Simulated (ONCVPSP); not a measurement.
# Pseudopotential generation for francium: ONCV, PBE, scalar-relativistic.

ONCVPSP 4.0.1 was run on this input:

```
# ATOM AND REFERENCE CONFIGURATION
# atsym  z   nc   nv     iexc    psfile
  Fr 87.00   13    3        4      upf
#
#   n    l    f
    1    0    2.00
    2    0    2.00
    2    1    6.00
    3    0    2.00
    3    1    6.00
    3    2   10.00
    4    0    2.00
    4    1    6.00
    4    2   10.00
    4    3   14.00
    5    0    2.00
    5    1    6.00
    5    2   10.00
    6    0    2.00
    6    1    6.00
    7    0    1.00
#
# PSEUDOPOTENTIAL AND OPTIMIZATION
# lmax
    2
#
#   l,   rc,      ep,       ncon, nbas, qcut
    0    2.35    0.00    4    7    5.10
    1    3.60    0.00    5    8    3.70
    2    3.85    0.03    4    7    2.60
#
# LOCAL POTENTIAL
# lloc, lpopt,  rc(5),   dvloc0
    4    5    1.95    1.00
#
# VANDERBILT-KLEINMAN-BYLANDER PROJECTORs
# l, nproj, debl
    0    2    3.00
    1    1    1.50
    2    2    2.50
#
# MODEL CORE CHARGE
# icmod, fcfact, rcfact
    1    0.55    0.00
#
# LOG DERIVATIVE ANALYSIS
# epsh1, epsh2, depsh
   -3.00    5.00    0.02
#
# OUTPUT GRID
# rlmax, drl
    6.00    0.01
#
# TEST CONFIGURATIONS
# ncnf
    4
# nvcnf
#   n    l    f
    3
    6    0    2.00
    6    1    6.00
    7    0    0.00
#
    3
    6    0    2.00
    6    1    6.00
    7    0    0.50
#
    4
    6    0    2.00
    6    1    6.00
    7    0    0.00
    7    1    1.00
#
    3
    6    0    2.00
    6    1    5.00
    7    0    1.00
#
```

Command:

```bash
oncvpsp.x < Fr.dat > Fr.out
```

Output (shortened: citation, most of the input echo, consistency checks and plot data are left out):

```
ONCVPSP  (Optimized Norm-Conservinng Vanderbilt PSeudopotential)
scalar-relativistic version 4.0.1

#   n    l    f        energy (Ha)
    1    0    2.00    -3.7271287E+03
    2    0    2.00    -6.8182246E+02
    2    1    6.00    -5.7606115E+02
    3    0    2.00    -1.6818515E+02
    3    1    6.00    -1.3839293E+02
    3    2   10.00    -1.1038571E+02
    4    0    2.00    -4.0691539E+01
    4    1    6.00    -3.0945180E+01
    4    2   10.00    -2.0409460E+01
    4    3   14.00    -8.9731875E+00
    5    0    2.00    -8.1504675E+00
    5    1    6.00    -5.2751474E+00
    5    2   10.00    -2.1175010E+00
    6    0    2.00    -1.0457281E+00
    6    1    6.00    -4.4863360E-01
    7    0    1.00    -7.9727382E-02

Reference configufation results
  iterations    25
  all-electron total energy (Ha)   -2.42585996D+04

Begin loop to  construct optimized pseudo wave functions
and semi-local pseudopoentials for all angular momenta

Calculating optimized projector #   1

 for l=   0

    Fraction of norm inside rc  0.850948
    Optimizing pswf for qcut=   5.10 a_B^-1,  ecut=  12.99 Ha
    Residual kinetic energy error=  4.13D-06 Ha
 ERROR pspot:  first pseudo wave function has node,          program will stop
 ERROR pspot: try changing psp parameters for this l
```

The run stopped because the optimised pseudo-wave of the first projector has a node, so the radial equation cannot be inverted for a potential.

The run took about 0.19 s on one core of a shared server CPU.
